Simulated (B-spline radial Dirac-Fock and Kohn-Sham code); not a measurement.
## X-ray lines that fill the K vacancy in Hs⁵⁺

System: Hs⁵⁺ in the configuration 1s2 2s2 2p6 3s2 3p6 3d10 4s2 4p6 4d10 4f14 5s2 5p6 5d10 5f14 6s2 6p6 6d3 (predicted ground configuration).

The run's input, task.json:

```json
{"items": [{
  "Z": 108,
  "q": 5,
  "cfg": [[1, 0, 2], [2, 0, 2], [2, 1, 6], [3, 0, 2], [3, 1, 6], [3, 2, 10], [4, 0, 2], [4, 1, 6], [4, 2, 10], [4, 3, 14], [5, 0, 2], [5, 1, 6], [5, 2, 10], [5, 3, 14], [6, 0, 2], [6, 1, 6], [6, 2, 3]],
  "A": 269,
  "rrms": 5.9666,
  "do": ["binding", "quiet", "decay"],
  "holes": ["K", "L1", "L2", "L3", "M1", "M2", "M3", "M4", "M5", "N1", "N2", "N3", "N4", "N5", "N6", "N7"]
}]}
```

Run with: `python xray_run.py task.json out`

Level of theory: independent-particle radiative and Coulomb Auger rates from relativistic LDA hole-state orbitals, with Dirac-Fock energies; an atomic code on a B-spline grid.

```
        line  multipole  energy (eV)  width (meV)  share (%)
        K-L1         M1     138266.1          703      0.412
  Kα2 (K-L2)         E1     139323.7        53200       31.2
  Kα1 (K-L3)         E1     148041.2        77400       45.4
        K-M1         M1     163735.2          228      0.134
  Kβ3 (K-M2)         E1     164226.7         8970       5.26
  Kβ1 (K-M3)         E1     166331.2        18700       10.9
Kβ5'' (K-M4)         E2     167077.2          450      0.264
 Kβ5' (K-M5)         E2     167449.9          458      0.268
        K-N1         M1     170398.4         70.3     0.0412
Kβ2'' (K-N2)         E1     170632.8         2320       1.36
 Kβ2' (K-N3)         E1     171227.7         5230       3.07
        K-N4         E2     171589.8          148     0.0869
        K-N5         E2     171689.7          152     0.0893
        K-O2         E1     172471.9          643      0.377
        K-O3         E1     172634.0         1450      0.850
        K-O4         E2     172785.3         38.2     0.0224
        K-O5         E2     172809.1         38.8     0.0228
        K-P2         E1     172960.3          134     0.0783
        K-P3         E1     172993.5          277      0.163
```

The listed lines hold 100.0 % of the radiative rate. The radiative width is 171 eV in the length form and 175 eV in the velocity form; the two differ because the transition energies are not eigenvalue differences of the potential that gave the orbitals. Kα2/Kα1 is 0.686 and Kβ/Kα is 0.301.

Values without a named source are computed, but for edge energies of neutral atoms, which are taken from tables.
